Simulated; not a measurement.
Pa+, 90 electrons, occupied as [Rn] 5f2 7s2.

All-electron calculation, Dirac Kohn-Sham, Slater X-alpha with alpha = 0.735, spin-unpolarised, spherical densities, point nucleus; open shells are shared between the two j in proportion to 2j + 1. Program: a radial shooting solver on a logarithmic mesh with Libxc functionals.

Energy parts (eV):
part                   energy
total              -743526.75
kinetic             907096.40
electron-nucleus  -1914801.30
Hartree             277560.55
exchange            -13382.40

Orbitals (lengths in bohr, moments of r in powers of bohr; <r^-3> diverges for s and p1/2):
orbital,occ.,eigenvalue (eV),<r^-3>,<1/r>,<r^4>,<r^2>,small-component weight
1s1/2,2,-112822.8,-,120.6,2.072e-07,0.0002696,1.24e-01
2s1/2,2,-21004.54,-,30.41,0.00002826,0.003979,2.93e-02
2p1/2,2,-20253.00,-,30.31,0.00001622,0.002748,2.94e-02
2p3/2,4,-16621.27,33990,22.51,0.00003011,0.003914,2.49e-02
3s1/2,2,-5290.540,-,11.07,0.001006,0.02574,1.00e-02
3p1/2,2,-4948.331,-,10.97,0.0008547,0.02314,9.98e-03
3p3/2,4,-4113.507,8394,8.907,0.001342,0.02928,8.67e-03
3d3/2,4,-3568.331,1494,8.814,0.0008512,0.02199,8.57e-03
3d5/2,6,-3397.797,1157,8.394,0.0009692,0.02362,8.24e-03
4s1/2,2,-1343.943,-,4.745,0.02055,0.1197,3.62e-03
4p1/2,2,-1190.187,-,4.633,0.02098,0.1195,3.53e-03
4p3/2,4,-973.3105,2202,3.920,0.03173,0.1474,3.02e-03
4d3/2,4,-727.3856,366.8,3.741,0.03351,0.1472,2.81e-03
4d5/2,6,-687.3347,276.4,3.593,0.03759,0.1561,2.69e-03
4f5/2,6,-363.8659,67.72,3.324,0.04097,0.1510,2.35e-03
4f7/2,8,-353.5112,63.46,3.268,0.04334,0.1554,2.30e-03
5s1/2,2,-301.8357,-,2.099,0.3778,0.5186,1.16e-03
5p1/2,2,-242.5364,-,1.986,0.4576,0.5655,1.06e-03
5p3/2,4,-191.6600,514.3,1.722,0.7004,0.6992,8.89e-04
5d3/2,4,-104.9456,70.01,1.498,1.221,0.8972,6.98e-04
5d5/2,6,-97.4372,52.00,1.442,1.388,0.9558,6.60e-04
5f5/2,0.857143,-9.7949,5.193,0.8900,18.45,2.842,2.74e-04
5f7/2,1.14286,-9.0491,4.714,0.8655,21.40,3.032,2.61e-04
6s1/2,2,-52.7491,-,0.8856,9.121,2.523,2.81e-04
6p1/2,2,-35.6613,-,0.7836,14.89,3.173,2.24e-04
6p3/2,4,-27.2275,82.19,0.6752,25.22,4.111,1.74e-04
7s1/2,2,-9.4097,-,0.3366,357.4,15.67,4.60e-05

The highest occupied level is 5f7/2 at -9.049 eV. Summed over all electrons, <r^2> = 84.58 bohr^2, which gives a Langevin (diamagnetic) susceptibility term of -67 x 10^-6 cm^3/mol. The density falls to 0.001 e/bohr^3 at r = 5.02 bohr. For comparison, the ionisation energy in NIST's Atomic Spectra Database is 11.9 eV (semi-empirical). In exact Kohn-Sham theory the highest level is minus the ionisation energy, but local and semilocal functionals leave it too shallow, through self-interaction and a potential that decays too fast; potentials with the right tail come closer.

Beside tabulated values, note that spin-unpolarised runs miss the spin-polarisation part of the exchange energy of open shells.

Cost: the calculation behind this took 0.28 s on one thread (processor not recorded).
